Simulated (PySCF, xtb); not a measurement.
C6H6O, SMILES C=C=C1C=COC1.

xtb with GFN2-xTB at its own geometry gives an orbital gap of 3.42 eV and a dipole moment of 0.81 D.

Coordinates come from a B3LYP-D3(BJ)/def2-SVP optimisation. The structure was generated by enumeration, and PubChem lists no compound with its InChIKey, so it may never have been made. The values are those of a single conformer.

**Question.** What does PBE/def2-TZVP in PySCF give? (Estimate from the structure and the level; the computed values follow.)

**Answer.** gap 3.43 eV (levels -4.75 and -1.32 eV), dipole 0.08 D.
